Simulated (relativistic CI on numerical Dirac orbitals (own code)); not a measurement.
Sensitivity of the levels of Ds LXXIV to α and to the nuclear radius

Calculated at this level of theory: Dirac-Coulomb-Breit CI, KLI orbitals optimised for each configuration, derivatives by finite differences, unscaled Slater integrals, QED left out (own radial code, finite nucleus).

Configurations in the expansion (outside the closed core [Ar] 3d10): 4s²4p⁶4d, 4s²4p⁶4f, 4s²4p⁵4d², 4s²4p⁵4d4f, 4s4p⁶4d², 4s4p⁶4d4f. Double excitations out of closed p, d and f shells are left out; levels of such configurations are missing from the list, as are those of other unlisted configurations, and high levels can miss mixing partners.

With x = (α/α₀)² − 1 an excitation energy changes as ω = ω₀ + qx; K = 2q/ω₀ is the relative enhancement. Terms are leading LS components, so labels can repeat. The field-shift factor is F = δν/δ⟨r²⟩ for the transition from the lowest level.

Lowest level 4s²4p⁶4d ²D3/2.

```csv
Level,ω₀ (cm⁻¹),q (cm⁻¹),F (GHz/fm²)
4s²4p⁶4d ²D5/2,1206202,1.269e+06,311
4s²4p⁵4d² ⁴D°3/2,2368563,233000,362
4s²4p⁵4d² ⁴D°1/2,2405293,254100,375
4s²4p⁵4d² ⁴F°5/2,2424243,238300,362
4s²4p⁵4d² ²G°7/2,2434769,229800,351
4s²4p⁵4d² ²P°3/2,2567643,246700,371
4s²4p⁵4d² ⁴D°5/2,3529481,1.497e+06,667
4s²4p⁵4d² ⁴G°9/2,3570141,1.496e+06,653
4s²4p⁵4d² ⁴F°7/2,3587684,1.502e+06,664
4s²4p⁵4d² ⁴D°3/2,3619467,1.507e+06,677
4s²4p⁵4d² ⁴P°5/2,3623530,1.503e+06,671
4s²4p⁵4d² ²H°11/2,3634833,1.494e+06,653
4s²4p⁵4d² ²G°7/2,3643842,1.496e+06,671
```

At this charge energies of transitions that change n are usually good to better than 1 %, and those within a shell (Δn = 0) to a few per cent.

Question: Which transition from the lowest level has the largest |K|?

Answer: 4s²4p⁶4d ²D5/2 at 1206202 cm⁻¹, K = 2.1.
